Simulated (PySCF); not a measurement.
These are PySCF with TPSSh-D3(BJ)/def2-TZVP // B3LYP-D3(BJ)/def2-TZVP values and carry that method's errors.

```python
import json, numpy as np
from pyscf import gto, dft
from fastk import lowrank_exchange
atoms = """
B      1.284623    -0.566296     0.005738
C      0.004464    -0.002864     0.000292
O     -0.206135     1.338831     0.239265
O     -1.126486    -0.752615    -0.244623
H      2.353564    -1.035898     0.010058
H     -0.611322     1.734096    -0.547058
H     -1.698708    -0.715254     0.536326
"""
def scf(charge, spin, dm0=None):
    mol = gto.M(atom=atoms, basis='def2-tzvp', ecp={}, charge=charge, spin=spin, verbose=4, max_memory=3780)
    mf = dft.KS(mol, xc='tpssh').density_fit(auxbasis="def2-universal-jkfit")
    mf.disp = 'd3bj'
    mf.grids.level = 3
    mf.conv_tol = 1e-8
    mf.max_cycle = 60
    mf.kernel(dm0)
    if not mf.converged:
        mf = mf.newton().run(mf.mo_coeff, mf.mo_occ).undo_soscf()
    return mf
mf = scf(0, 0)
lowrank_exchange(mf)  # same exchange matrices as the stock routine, built faster for response steps
e, occ = np.ravel(mf.mo_energy), np.ravel(mf.mo_occ)
ev = 27.211386245988
occupied, empty = np.sort(e[occ > 0]) * ev, np.sort(e[occ == 0]) * ev
print("highest occupied levels (eV):", np.round(occupied[-6:], 3))
print("lowest empty levels (eV):", np.round(empty[:6], 3))
res = dict(converged=bool(mf.converged), energy=mf.e_tot, dispersion=float(mf.get_dispersion()) if mf.do_disp() else 0.0, nlc=bool(mf.do_nlc()), nao=mf.mol.nao, cycles=mf.cycles,
           occupied=occupied[-8:].tolist(), empty=empty[:8].tolist(), dipole=mf.dip_moment().tolist(), s2=float(mf.spin_square()[0]),
           mulliken=mf.mulliken_pop(verbose=3)[1].tolist(), meta_lowdin=mf.mulliken_meta(verbose=3)[1].tolist())
mf.grids = dft.gen_grid.Grids(mf.mol).set(level=2).build()  # coarser grid for the response steps
for singlet, n in ((True, 6), (False, 3)):
    td = mf.TDA(); td.singlet = singlet; td.nstates = n; td.conv_tol = 1e-4; td.kernel(); td.analyze(verbose=3)
    res["singlets" if singlet else "triplets"] = dict(e=(td.e * ev).tolist(), converged=np.ravel(td.converged).tolist(), f=td.oscillator_strength().tolist() if singlet else None)
dm = mf.make_rdm1()
res["vertical"] = []
for charge, spin in [(1, 1)]:
    ion = scf(charge, spin, np.array([dm / 2, dm / 2]) if dm.ndim == 2 else dm.sum(0))
    res["vertical"].append(dict(charge=charge, spin=spin, energy=ion.e_tot, converged=bool(ion.converged), s2=float(ion.spin_square()[0]), homo=float(np.ravel(ion.mo_energy)[np.ravel(ion.mo_occ) > 0].max() * ev)))
json.dump(res, open("result.json", "w"))
```

Output (fastk is a local helper that only speeds up exchange builds; the second block of atomic charges is the meta-Löwdin one):

```
nuclear repulsion = 103.569948090144
number of shells = 56
number of NR pGTOs = 208
number of NR cGTOs = 142
basis = def2-tzvp
ecp = {}

******** <class 'pyscf.df.df_jk.DFRKS'> ********
method = DFRKS
initial guess = minao
damping factor = 0
level_shift factor = 0
DIIS = <class 'pyscf.scf.diis.CDIIS'>
diis_start_cycle = 1
diis_space = 8
diis_damp = 0
SCF conv_tol = 1e-08
SCF conv_tol_grad = None
SCF max_cycles = 60
direct_scf = False
XC library pyscf.dft.libxc version 7.1.2
    S. Lehtola, C. Steigemann, M. J. T. Oliveira, and M. A. L. Marques,  SoftwareX 7, 1–5 (2018)
XC functionals = tpssh
    V. N. Staroverov, G. E. Scuseria, J. Tao, and J. P. Perdew,  J. Chem. Phys. 119, 12129 (2003)
radial grids:
    Treutler-Ahlrichs [JCP 102, 346 (1995); DOI:10.1063/1.469408] (M4) radial grids

becke partition: Becke, JCP 88, 2547 (1988); DOI:10.1063/1.454033
grids dens level: 3
symmetrized grids: False
small_rho_cutoff = 0
Initial guess from minao.
tot grids = 85752
******** <class 'pyscf.df.df.DF'> ********
auxbasis = def2-universal-jkfit
Calc dispersion correction with DFTD3.
Parameters: xc=tpssh, version=d3bj, atm=False
init E= -215.62591905656
  HOMO = -0.236847178119106  LUMO = -0.146850135924772  gap/eV = 2.44894
cycle= 1 E= -215.081687297859  delta_E= 0.544  |g|= 0.826  |ddm|= 2.07
  HOMO = -0.136647601934385  LUMO = -0.0574260899793728  gap/eV = 2.15573
cycle= 2 E= -214.774326461217  delta_E= 0.307  |g|= 1.48  |ddm|= 2.29
  HOMO = -0.181859422827987  LUMO = -0.061875341129106  gap/eV = 3.26493
cycle= 3 E= -215.190546667283  delta_E= -0.416  |g|= 0.184  |ddm|= 1.67
  HOMO = -0.193010106363644  LUMO = -0.0885191740132356  gap/eV = 2.84334
cycle= 4 E= -215.199717574075  delta_E= -0.00917  |g|= 0.0856  |ddm|= 0.256
  HOMO = -0.196602449662496  LUMO = -0.0844486629712726  gap/eV = 3.05186
cycle= 5 E= -215.201561189995  delta_E= -0.00184  |g|= 0.0309  |ddm|= 0.0732
  HOMO = -0.192161236355798  LUMO = -0.0807583685318249  gap/eV = 3.03143
cycle= 6 E= -215.201794809959  delta_E= -0.000234  |g|= 0.00385  |ddm|= 0.0276
  HOMO = -0.192746504945077  LUMO = -0.0811992502404557  gap/eV = 3.03536
cycle= 7 E= -215.201797982751  delta_E= -3.17e-06  |g|= 0.000617  |ddm|= 0.00386
  HOMO = -0.192749510720343  LUMO = -0.0811283829477567  gap/eV = 3.03737
cycle= 8 E= -215.20179810994  delta_E= -1.27e-07  |g|= 0.000106  |ddm|= 0.000788
  HOMO = -0.192756514308556  LUMO = -0.0811392007499734  gap/eV = 3.03726
cycle= 9 E= -215.201798112353  delta_E= -2.41e-09  |g|= 6.39e-05  |ddm|= 0.000129
  HOMO = -0.192756065014024  LUMO = -0.081137962451173  gap/eV = 3.03728
Extra cycle  E= -215.201798110145  delta_E= 2.21e-09  |g|= 0.000129  |ddm|= 0.000124
converged SCF energy = -215.201798110145
highest occupied levels (eV): [-11.53  -11.292 -11.086  -8.322  -8.234  -5.245]
lowest empty levels (eV): [-2.208  0.344  0.52   1.78   2.026  2.188]
Calc dispersion correction with DFTD3.
Parameters: xc=tpssh, version=d3bj, atm=False
Dipole moment(X, Y, Z, Debye): -0.47859,  0.21376, -0.00408
 ** Mulliken atomic charges  **
charge of    0B =     -0.15233
charge of    1C =      0.23693
charge of    2O =     -0.41046
charge of    3O =     -0.41045
charge of    4H =      0.09694
charge of    5H =      0.31968
charge of    6H =      0.31967
 ** Mulliken atomic charges  **
charge of    0B =      0.01361
charge of    1C =      0.20933
charge of    2O =     -0.48539
charge of    3O =     -0.48547
charge of    4H =      0.05665
charge of    5H =      0.34562
charge of    6H =      0.34564
tot grids = 60952

******** <class 'pyscf.tdscf.rks.TDA'> for <class 'pyscf.df.df_jk.DFRKS'> ********
nstates = 6 singlet
deg_eia_thresh = 1.000e-03
wfnsym = None
conv_tol = 0.0001
eigh lindep = 1e-12
eigh level_shift = 0
eigh max_cycle = 100

Excitation energies (eV)
[2.20787968 5.22562149 5.47129911 5.87242937 6.1121703  6.76945974]

** Singlet excitation energies and oscillator strengths **
Excited State   1:      2.20788 eV    561.55 nm  f=0.0004
Excited State   2:      5.22562 eV    237.26 nm  f=0.0153
Excited State   3:      5.47130 eV    226.61 nm  f=0.0028
Excited State   4:      5.87243 eV    211.13 nm  f=0.0230
Excited State   5:      6.11217 eV    202.85 nm  f=0.2170
Excited State   6:      6.76946 eV    183.15 nm  f=0.1432

******** <class 'pyscf.tdscf.rks.TDA'> for <class 'pyscf.df.df_jk.DFRKS'> ********
nstates = 3 triplet
deg_eia_thresh = 1.000e-03
wfnsym = None
conv_tol = 0.0001
eigh lindep = 1e-12
eigh level_shift = 0
eigh max_cycle = 100

Excitation energies (eV)
[1.61030373 3.77759444 5.05600726]

** Triplet excitation energies and oscillator strengths **
Excited State   1:      1.61030 eV    769.94 nm  f=0.0000
Excited State   2:      3.77759 eV    328.21 nm  f=0.0000
Excited State   3:      5.05601 eV    245.22 nm  f=0.0000

nuclear repulsion = 103.569948090144
number of shells = 56
number of NR pGTOs = 208
number of NR cGTOs = 142
basis = def2-tzvp
ecp = {}

******** <class 'pyscf.df.df_jk.DFUKS'> ********
method = DFUKS
initial guess = minao
damping factor = 0
level_shift factor = 0
DIIS = <class 'pyscf.scf.diis.CDIIS'>
diis_start_cycle = 1
diis_space = 8
diis_damp = 0
SCF conv_tol = 1e-08
SCF conv_tol_grad = None
SCF max_cycles = 60
direct_scf = False
number electrons alpha = 15  beta = 14
XC library pyscf.dft.libxc version 7.1.2
    S. Lehtola, C. Steigemann, M. J. T. Oliveira, and M. A. L. Marques,  SoftwareX 7, 1–5 (2018)
XC functionals = tpssh
    V. N. Staroverov, G. E. Scuseria, J. Tao, and J. P. Perdew,  J. Chem. Phys. 119, 12129 (2003)
radial grids:
    Treutler-Ahlrichs [JCP 102, 346 (1995); DOI:10.1063/1.469408] (M4) radial grids

becke partition: Becke, JCP 88, 2547 (1988); DOI:10.1063/1.454033
grids dens level: 3
symmetrized grids: False
small_rho_cutoff = 0
tot grids = 85752
******** <class 'pyscf.df.df.DF'> ********
auxbasis = def2-universal-jkfit
Calc dispersion correction with DFTD3.
Parameters: xc=tpssh, version=d3bj, atm=False
init E= -215.201798110145
  alpha nocc = 15  HOMO = -0.192755264824985  LUMO = -0.0811380673304782
  beta  nocc = 14  HOMO = -0.302604115314355  LUMO = -0.192755264824996

WARN: HOMO -0.192755264824985 >= LUMO -0.192755264824996

cycle= 1 E= -214.863824521882  delta_E= 0.338  |g|= 0.233  |ddm|= 0.512
  alpha nocc = 15  HOMO = -0.562725130566164  LUMO = -0.401915816715672
  beta  nocc = 14  HOMO = -0.593518627345792  LUMO = -0.483553944582802
  HOMO = -0.562725130566  LUMO = -0.483553944583  gap/eV = 2.15436
cycle= 2 E= -214.865118796851  delta_E= -0.00129  |g|= 0.273  |ddm|= 0.539
  alpha nocc = 15  HOMO = -0.507373333335511  LUMO = -0.351714599580372
  beta  nocc = 14  HOMO = -0.564585924537204  LUMO = -0.420322223868496
  HOMO = -0.507373333336  LUMO = -0.420322223868  gap/eV = 2.36878
cycle= 3 E= -214.899562630539  delta_E= -0.0344  |g|= 0.0821  |ddm|= 0.198
  alpha nocc = 15  HOMO = -0.499945167284103  LUMO = -0.341812946928645
  beta  nocc = 14  HOMO = -0.549012387307091  LUMO = -0.411226317250847
  HOMO = -0.499945167284  LUMO = -0.411226317251  gap/eV = 2.41416
cycle= 4 E= -214.901710206873  delta_E= -0.00215  |g|= 0.0225  |ddm|= 0.0566
  alpha nocc = 15  HOMO = -0.498175956909556  LUMO = -0.336946158854239
  beta  nocc = 14  HOMO = -0.551144331932566  LUMO = -0.406806276277901
  HOMO = -0.49817595691  LUMO = -0.406806276278  gap/eV = 2.48630
cycle= 5 E= -214.901863225112  delta_E= -0.000153  |g|= 0.01  |ddm|= 0.0196
  alpha nocc = 15  HOMO = -0.498479305031221  LUMO = -0.338521070417229
  beta  nocc = 14  HOMO = -0.548933910461296  LUMO = -0.406304089257976
  HOMO = -0.498479305031  LUMO = -0.406304089258  gap/eV = 2.50822
cycle= 6 E= -214.901915502161  delta_E= -5.23e-05  |g|= 0.00214  |ddm|= 0.00954
  alpha nocc = 15  HOMO = -0.498794043482597  LUMO = -0.338372650310909
  beta  nocc = 14  HOMO = -0.549381228261107  LUMO = -0.406282849954014
  HOMO = -0.498794043483  LUMO = -0.406282849954  gap/eV = 2.51736
cycle= 7 E= -214.901918634686  delta_E= -3.13e-06  |g|= 0.000662  |ddm|= 0.00242
  alpha nocc = 15  HOMO = -0.498877725479463  LUMO = -0.338430282239159
  beta  nocc = 14  HOMO = -0.549430296488185  LUMO = -0.406281869752039
  HOMO = -0.498877725479  LUMO = -0.406281869752  gap/eV = 2.51966
cycle= 8 E= -214.901918781735  delta_E= -1.47e-07  |g|= 0.000709  |ddm|= 0.00102
  alpha nocc = 15  HOMO = -0.498890655056563  LUMO = -0.338445822709964
  beta  nocc = 14  HOMO = -0.549428010959084  LUMO = -0.406278457566611
  HOMO = -0.498890655057  LUMO = -0.406278457567  gap/eV = 2.52011
cycle= 9 E= -214.901918985201  delta_E= -2.03e-07  |g|= 0.000189  |ddm|= 0.000514
  alpha nocc = 15  HOMO = -0.498883280660802  LUMO = -0.338440549468498
  beta  nocc = 14  HOMO = -0.54940892015966  LUMO = -0.406261858610275
  HOMO = -0.498883280661  LUMO = -0.40626185861  gap/eV = 2.52036
cycle= 10 E= -214.901919012853  delta_E= -2.77e-08  |g|= 2.95e-05  |ddm|= 0.000278
  alpha nocc = 15  HOMO = -0.498885850457089  LUMO = -0.338441550646888
  beta  nocc = 14  HOMO = -0.549417728375524  LUMO = -0.406267164162188
  HOMO = -0.498885850457  LUMO = -0.406267164162  gap/eV = 2.52028
cycle= 11 E= -214.901919013778  delta_E= -9.25e-10  |g|= 5.91e-06  |ddm|= 5.74e-05
  alpha nocc = 15  HOMO = -0.498886417256426  LUMO = -0.338442677722153
  beta  nocc = 14  HOMO = -0.549418057292985  LUMO = -0.40626775580402
  HOMO = -0.498886417256  LUMO = -0.406267755804  gap/eV = 2.52028
Extra cycle  E= -214.901919013799  delta_E= -2.15e-11  |g|= 3.12e-06  |ddm|= 7.81e-06
converged SCF energy = -214.901919013799  <S^2> = 0.75290644  2S+1 = 2.0029043
```

Cost: about 7 core-minutes (a rough figure).
